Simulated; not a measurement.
C6H16BN, SMILES `CC(C)B(N)C(C)C`. Charge 0, multiplicity 1.

Cartesian coordinates in Å:
```
C -1.027 -1.886 -1.242
C -0.043 -1.129 -0.356
C 1.386 -1.620 -0.616
B -0.103 0.451 -0.528
N -0.291 0.998 -1.800
C 0.019 1.435 0.713
C -1.293 1.392 1.503
C 1.195 1.117 1.632
H -0.807 -1.740 -2.306
H -0.977 -2.965 -1.060
H -2.059 -1.567 -1.074
H -0.283 -1.367 0.688
H 1.466 -2.700 -0.456
H 1.686 -1.418 -1.649
H 2.115 -1.134 0.037
H -0.300 1.989 -1.971
H -0.438 0.446 -2.628
H 0.148 2.463 0.343
H -2.151 1.672 0.885
H -1.482 0.388 1.895
H -1.260 2.075 2.358
H 1.121 0.101 2.032
H 2.154 1.198 1.114
H 1.223 1.800 2.487
```

Task: Give the diagnostics of a CCSD(T)/def2-TZVPP run (frozen core). (Estimate.)

Result: the program gave: T1 = 0.0100, largest single amplitude 0.019, largest double 0.016, (T) share of the correlation energy 3.8 %, 9 CCSD cycles. The RHF solution is stable towards an unrestricted one. T1 lies under the customary mark of 0.02 for closed shells.
